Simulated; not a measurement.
Isolated molecules relaxed with PBE0-D4/def2-TZVP; ΔE leaves out vibrations. CCSD(T)/CBS adds triple-zeta CCSD(T) − MP2 to the extrapolated MP2 energy (def2 sets, frozen cores). This one scheme is used for every species. Functionals use def2-TZVPP. For Se outer-core shells are correlated without core-valence functions, which leaves a few kJ/mol of doubt a bond. Scalar relativity is left out up to krypton. One conformer a species, not always the lowest.

`N#CC[SeH]` + H₂ → `C[SeH]` + `C#N`  (hydrogenolysis of a C–C bond)

```tsv
level	ΔE (kcal/mol)	difference from CCSD(T)/CBS
r2SCAN-D4	-8.5	1.8
PBE-QIDH	-9.7	0.6
PBE	-8.5	1.8
BLYP	-10.2	0.1
PBE0	-9.6	0.7
CCSD/def2-SVP	-11.5	-1.2
MP2/def2-TZVPP	-8.8	1.5
SCS-MP2/def2-TZVPP	-9.9	0.4
HF/def2-QZVPP	-14.2	-3.9
MP2/def2-QZVPP	-8.8	1.5
CCSD(T)/CBS	-10.3	0
```

Largest T1 diagnostic among the species: 0.014.

The D4 term adds +1.8 kcal/mol with B3LYP and +1.0 kcal/mol with PBE0; it sums over pairs of atoms, weighted by their polarisabilities, and B3LYP, whose exchange is more repulsive, gets the larger term. In def2-TZVPP, CCSD(T) changes the Hartree–Fock value by +3.8 kcal/mol (the triples alone add +1.0 kcal/mol) and MP2 changes it by +5.4 kcal/mol.

B3LYP here is the variant with VWN-RPA as its local correlation; programs differ in this.

CCSD(T)/CBS has its own doubt, a few kJ/mol and more with outer-core shells, so smaller differences from it don't rank the levels.

Wall-clock times of runs on species here (2 to 7 atoms): CCSD(T)/def2-SVP single point (4 runs), 0.1 to 4.3 s each; CCSD(T)/def2-QZVPP single point (2 runs), 0.15 to 3.6 s each; CCSD(T)/def2-TZVPP single point (4 runs), 0.1 to 77 s each; PBE0-D4/def2-TZVP vibrational analysis (4 runs), 0.15 to 93 s each. They ran on 2 threads of Arm Neoverse V2 (where recorded). Some hosts were shared with other jobs. The program was a development build.
